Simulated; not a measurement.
C₂H₇AlO, charge -1, doublet, geometry from GFN2-xTB (such geometries of metal compounds can be far from the true shape) (a state made from the parent by changing its charge; the spin is typed, not shown lowest) (a gas-phase anion, which may not be bound at this level). Base run: MP2/6-31G*.

Input for the program:
Input:
```yaml
crystal:
  periodic: [false, false, false]
  atoms:
    - {symbol: Al, position_ang: [-0.05949894, 0.01480982, -0.03985611]}
    - {symbol: C, position_ang: [-1.48443607, -1.62079289, 0.20032043]}
    - {symbol: H, position_ang: [-1.07065601, -2.58667781, -0.12788458]}
    - {symbol: H, position_ang: [-2.42079013, -1.49239913, -0.36407689]}
    - {symbol: H, position_ang: [-1.78749153, -1.75991934, 1.24944739]}
    - {symbol: C, position_ang: [0.23092858, 1.93280214, -1.03999817]}
    - {symbol: H, position_ang: [1.10902001, 1.92879699, -1.70393006]}
    - {symbol: H, position_ang: [0.39218448, 2.75555545, -0.32659809]}
    - {symbol: H, position_ang: [-0.61521081, 2.24808699, -1.66962647]}
    - {symbol: O, position_ang: [1.32369490, -0.32947953, 0.88669365]}
    - {symbol: H, position_ang: [2.09791598, -0.52219010, 1.40531537]}
basis:
  gaussian:
    orbitals: 6-31G*
total_charge: -1
magnetization: {spin_polarized: true, initial_magnetization: 1}
correlation: {method: mp2}
```

### Question
The base was run again with changes. Order these runs by total energy, lowest first: electrons = all | lower_state_search = off | method = rpa | method = bccd | method = ccsd_t | method = ccsd.

### Answer
method = rpa (ΔE vs base (kcal/mol) -50.20), method = ccsd_t (ΔE vs base (kcal/mol) -36.39), method = ccsd (ΔE vs base (kcal/mol) -28.10), method = bccd (ΔE vs base (kcal/mol) -27.41), electrons = all (ΔE vs base (kcal/mol) -13.84), lower_state_search = off (ΔE vs base (kcal/mol) 7.02)

A gas-phase anion may not be bound at this level; its values then depend on the basis.
